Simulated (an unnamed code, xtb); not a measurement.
**C2HBGe: which of two structures lies lower**

We compare a, a singlet given by its coordinates, with b, a singlet given by its coordinates. Both are isolated molecules in the gas phase, relaxed with B3LYP-D3(BJ)/def2-SVP.

a (Å):

```xyz
5

C     0.2938   -0.7243   -0.2017
C    -0.2377   -1.6929    0.5053
B     0.9398    0.5812   -0.2289
Ge    0.4568   -0.0893    1.7744
H     1.3978    1.3959   -0.9682
```

Close contacts (Å): C1–C2 1.31, C1–B3 1.46, C1–Ge4 2.08, C2–Ge4 2.16, B3–Ge4 2.17, B3–H5 1.19.

b (Å):

```csv
atom,x (Å),y (Å),z (Å)
C,-1.5822,0.3665,-0.3589
C,-2.6763,1.1395,-0.9279
B,-2.9799,-0.0870,-0.1487
Ge,-0.9488,1.9187,-1.3297
H,-3.7634,-0.8605,0.3069
```

Close contacts (Å): C1–C2 1.46, C1–B3 1.48, C1–Ge4 1.94, C2–B3 1.48, C2–Ge4 1.94, B3–H5 1.19.

Question: Estimate which is lower in electronic energy at CCSD(T)/def2-TZVPP, and by roughly how much.

Answer: The CCSD(T)/def2-TZVPP calculation puts structure b lower, by 5.3 kcal/mol.

How the difference moves with the method:

```tsv
level	geometry	E(b) − E(a) (kcal/mol)	departure from the last row (kcal/mol)	job, with rough time for the two
GFN2-xTB	GFN2-xTB	−7.2	−2.0	optimisation
HF/STO-3G	GFN2-xTB	−7.2	−2.0	single point, 1.8 s
r2SCAN-D4/def2-SVP	GFN2-xTB	−9.2	−4.0	single point, 9 s
B3LYP-D3(BJ)/def2-SVP	B3LYP-D3(BJ)/def2-SVP	−6.9	−1.7	optimisation, 72 s
HF/def2-TZVPP	B3LYP-D3(BJ)/def2-SVP	−5.3	−0.1	part of the CCSD(T) run
MP2/def2-TZVPP	B3LYP-D3(BJ)/def2-SVP	−8.2	−3.0	part of the CCSD(T) run
CCSD(T)/def2-TZVPP	B3LYP-D3(BJ)/def2-SVP	−5.3		single point, 4 min
```

None of the levels shown reverses the order. The largest departure from CCSD(T)/def2-TZVPP is that of r2SCAN-D4/def2-SVP, 4.0 kcal/mol.

With harmonic frequencies from B3LYP-D3(BJ)/def2-SVP (ideal gas, rigid rotor, one conformer each, 298.15 K, 1 atm): the zero-point term adds +0.5 kcal/mol; ΔH is −4.9 and ΔG −4.2 kcal/mol.

The correlated steps freeze 12 core orbitals; the filled d shell of Ge is correlated, in a basis made for valence electrons. Codes used: unnamed code, xtb 6.7.1; the last row on 1 thread of AMD EPYC (Zen 3) on a shared host.

Wall-clock times with 5 atoms in the input: unnamed code (10 runs), 0.76 s to 2.7 min each. They ran on one thread of AMD EPYC (Zen 3). The machines were shared with other jobs. The unnamed code was a development build.
